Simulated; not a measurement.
The same ligand exchange along the group O, S, Se.

Gas-phase electronic energies from the program, PBE0-D4/def2-TZVP geometries. CBS: MP2 limit from def2 TZ/QZ plus the TZ coupled-cluster correction, frozen cores. This one scheme is used for every species. Functionals use def2-TZVPP. For Ge, Se outer-core shells are correlated without core-valence functions, which leaves a few kJ/mol of doubt a bond. Scalar relativity is left out up to krypton. Each species was taken in one conformer, which may not be the lowest.

```json
{"reaction": "`[CH3][GeH]([OH])[F]` + NH₃ → `[CH3][GeH]([NH2])[F]` + H₂O", "ωB97M-V (kcal/mol)": "5.9", "CCSD(T)/def2-SVP (kcal/mol)": "6.4", "CCSD(T)/CBS(def2) (kcal/mol)": "5.1"}
{"reaction": "`[CH3][GeH]([F])[SH]` + NH₃ → `[CH3][GeH]([NH2])[F]` + H₂S", "ωB97M-V (kcal/mol)": "7.5", "CCSD(T)/def2-SVP (kcal/mol)": "5.1", "CCSD(T)/CBS(def2) (kcal/mol)": "7.5"}
{"reaction": "`[CH3][GeH]([F])[SeH]` + NH₃ → `[CH3][GeH]([NH2])[F]` + H₂Se", "ωB97M-V (kcal/mol)": "9.8", "CCSD(T)/def2-SVP (kcal/mol)": "6.9", "CCSD(T)/CBS(def2) (kcal/mol)": "10.1"}
```

Largest T1 diagnostic: 0.011, for `[CH3][GeH]([OH])[F]`.

Wall times of runs on species here (3 to 10 atoms): PBE0-D4/def2-TZVPP single point (8 runs), 0.2 to 3.9 s each; PBE0-D4/def2-TZVP vibrational analysis (8 runs), 0.8 s to 3 min each. They ran on 2 to 4 threads of various AMD EPYC, Arm Neoverse and Intel Xeon processors (where recorded). Some hosts were shared, so the times are rough. The program was a development build.
